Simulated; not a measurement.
Reactions of `CCBr`.

Calculated with an electronic-structure code (gas phase, PBE0-D4/def2-TZVP geometries, no zero-point term in ΔE). CBS: MP2 limit from def2 TZ/QZ plus the TZ coupled-cluster correction, frozen cores. This one scheme is used for every species. Elements past krypton have def2 core potentials. For Br, I, In outer-core shells are correlated without core-valence functions, which leaves a few kJ/mol of doubt a bond. Scalar relativity is left out up to krypton. One conformer a species, not always the lowest.

```csv
reaction,CCSD(T)/CBS(def2) (kJ/mol)
`CCBr` + HI → `BrCI` + CH₄,?
`CCBr` + H₂ → `CC` + HBr,-66
`CCBr` + `[OH][InH2]` → `CC[O][InH2]` + HBr,?
`CCBr` + H₂ → `CBr` + CH₄,-59
`CCBr` + `c1ccccc1` → `Cc1ccccc1` + `CBr`,0
`CCBr` + `ICCI` → `CC(I)CI` + `CBr`,-2
```

Task: Fill in the missing values. (Estimate.)

Result: Computed: `CCBr` + HI → `BrCI` + CH₄: +15.4 kJ/mol; `CCBr` + `[OH][InH2]` → `CC[O][InH2]` + HBr: +43.1 kJ/mol.

Largest T1 diagnostic: 0.017, for `[OH][InH2]`.

Wall times of runs on species here: PBE0-D4/def2-TZVP vibrational analysis (13 runs), 0.15 s to 5.3 min each. They ran on 2 to 4 threads of AMD EPYC 7R13 or Intel Xeon 6975P-C (where recorded), plus one NVIDIA H100 GPU for 2 of the runs. Some shared hosts and GPUs; development build.
